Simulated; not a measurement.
Two isomers of C2H6BN: A = `BC(C)=N`, B = `CN1BC1`.

Program: an electronic-structure code. Geometries: PBE0-D4/def2-TZVP. ΔE: electronic, gas phase. CCSD(T)/CBS is the MP2 limit (def2-TZVPP, def2-QZVPP) plus CCSD(T) − MP2 in def2-TZVPP, frozen cores. DFT in def2-TZVPP. B3LYP here is the variant with VWN-RPA as its local correlation; programs differ in this. One conformer a species, not always the lowest.

Task: Which isomer does CCSD(T)/CBS put lower? Give the gap. (An estimate is asked.)

Result: The calculation gave: B, by 27.6 kJ/mol.

Task: Give E(B) − E(A) in kJ/mol with B3LYP-D4, HF/def2-TZVPP, ωB97M-V, LDA (SPW92), B2PLYP, BLYP-D4, B3LYP. (Best estimate.)

Result: the program gave: B3LYP-D4 -27.1, HF/def2-TZVPP -8.3, ωB97M-V -36.7, LDA (SPW92) -64.7, B2PLYP -28.1, BLYP-D4 -19.5, B3LYP -28.0. None reverses the order clearly.

Task: Does the order hold for the free energy at 298.15 K (harmonic terms from PBE0-D4)? (Best estimate.)

Result: the program gave: Yes: G(B) − G(A) = -15.9 kJ/mol, for one conformer each.

Largest T1 diagnostic: 0.015.

From PBE to PBE0 (25 % exact exchange), in def2-TZVPP and without D4, E(B) − E(A) moves by −5.4 kJ/mol. In def2-TZVPP, CCSD(T) changes the Hartree–Fock value by −16.3 kJ/mol (the triples alone add +0.7 kJ/mol) and MP2 changes it by −28.7 kJ/mol.

Wall-clock times of runs on species here (10 atoms): BLYP-D4/def2-TZVPP single point (2 runs), 2.1 to 2.6 s each; PBE0-D4/def2-TZVP vibrational analysis (2 runs), 1.7 to 2.3 min each. They ran on 2 threads of Arm Neoverse V1 or Arm Neoverse V2. The hosts were shared, so the times are rough. The program was a development build.
